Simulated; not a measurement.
Consider the formal exchange of groups at the Si–N bond: `C=N[SiH](N)Cl` + `[GeH3][CH]1C=N1` → `N[SiH](Cl)[GeH3]` + `C=NC1C=N1`.

Program: an electronic-structure code. Geometries: PBE0-D4/def2-TZVP. ΔE: electronic, gas phase. CCSD(T)/CBS adds triple-zeta CCSD(T) − MP2 to the extrapolated MP2 energy (def2 sets, frozen cores). DFT in def2-TZVPP. For Ge outer-core shells are correlated without core-valence functions, which leaves a few kJ/mol of doubt a bond. Scalar relativity is left out up to krypton. Each species was taken in one conformer, which may not be the lowest.

`C=N[SiH](N)Cl`:

```xyz
10

C    -0.904    1.341   -1.199
N    -0.925    0.633   -0.161
Si   -0.007   -0.791    0.179
N     0.947   -0.668    1.579
Cl    1.303   -1.207   -1.365
H    -1.547    2.226   -1.278
H    -0.262    1.133   -2.067
H    -0.985   -1.888    0.304
H     0.516   -0.527    2.478
H     1.863   -0.253    1.531
```

`[GeH3][CH]1C=N1`:

Z-matrix (Å, degrees):
```
Ge
C 1 1.951
H 1 1.538 2 110.4
H 1 1.537 2 108.6 3 120.4
H 1 1.540 2 109.9 3 -119.8
C 2 1.448 1 123.4 3 -135.3
N 2 1.550 1 118.7 3 -77.8
H 2 1.090 1 116.4 3 64.3
H 6 1.083 2 150.9 1 -79.1
```

`N[SiH](Cl)[GeH3]`:

Cartesian coordinates in Å:
```
N -1.490 0.635 0.782
Si -0.602 0.171 -0.597
Cl -1.341 -1.510 -1.577
Ge 1.624 -0.342 0.050
H -2.391 1.077 0.681
H -1.447 0.089 1.627
H -0.712 1.272 -1.582
H 2.398 -0.972 -1.117
H 2.365 0.924 0.515
H 1.596 -1.343 1.218
```

`C=NC1C=N1`:

```xyz
9

C    -0.507   -1.408    0.464
N    -1.059   -0.296    0.246
C    -0.256    0.864    0.130
C     0.767    0.998   -0.871
N     1.267    0.790    0.254
H     0.576   -1.534    0.574
H    -1.133   -2.294    0.556
H    -0.727    1.747    0.549
H     1.072    1.133   -1.902
```

```json
{"level": "PBE", "ΔE (kcal/mol)": "5.2"}
{"level": "HF/def2-QZVPP", "ΔE (kcal/mol)": "13.2"}
{"level": "SCS-MP2/def2-QZVPP", "ΔE (kcal/mol)": "12.6"}
{"level": "CCSD/CBS(def2)", "ΔE (kcal/mol)": "11.1"}
```

Problem. What does CCSD(T)/CBS give? (Best estimate.)

Solution. The program gave: +10.7 kcal/mol. The listed levels differ from it by -5.5, 2.5, 1.9, 0.4 kcal/mol.

Largest T1 diagnostic among the species: 0.013.

From PBE to PBE0 (25 % exact exchange), in def2-TZVPP and without D4, ΔE moves by +1.4 kcal/mol. In def2-TZVPP, CCSD(T) changes the Hartree–Fock value by −2.4 kcal/mol (the triples alone add −0.4 kcal/mol) and MP2 changes it by −1.0 kcal/mol.

CCSD(T)/CBS has its own doubt, a few kJ/mol and more with outer-core shells, so smaller differences from it don't rank the levels.

Wall times of runs on species here (9 to 10 atoms): PBE0-D4/def2-TZVPP single point (4 runs), 2.9 to 3.9 s each; MP2/def2-QZVPP single point (4 runs), 20 to 34 s each; PBE0-D4/def2-TZVP relaxation (4 runs), 39 to 68 s each; CCSD(T)/def2-TZVPP single point (4 runs), 1.8 to 2.6 min each; PBE0-D4/def2-TZVP vibrational analysis (3 runs), 2.2 to 3 min each. They ran on 2 to 4 threads of various AMD EPYC and Arm Neoverse processors. The hosts were shared with other jobs. The program was a development build.
